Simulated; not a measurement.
All-electron atom: N5+ in 1s1 2s1 (not the ground configuration). Calculated with a radial shooting solver on a logarithmic mesh with Libxc functionals: scalar-relativistic Kohn-Sham, PBE, spin-polarised, spherical densities, finite nucleus; open shells are filled with parallel spins first; Fermi nuclear charge, rms radius 2.5582 fm.

Unscreened Slater integrals over Kohn-Sham orbitals (eV). They are taken over the spin-up orbitals. Empty in this configuration: 2p.

integral    value
F0(2s,2s)  26.466
F0(2s,1s)  36.916
G0(2s,1s)  3.5413
F0(2s,2p)  28.092
G1(2s,2p)  16.082
F0(1s,1s)  118.36
F0(1s,2p)  41.483
G1(1s,2p)  7.4031
F0(2p,2p)  30.650
F2(2p,2p)  14.706

The calculation behind this needed 0.04 s on one thread of Arm Neoverse V2. The host was shared, so the time is rough.
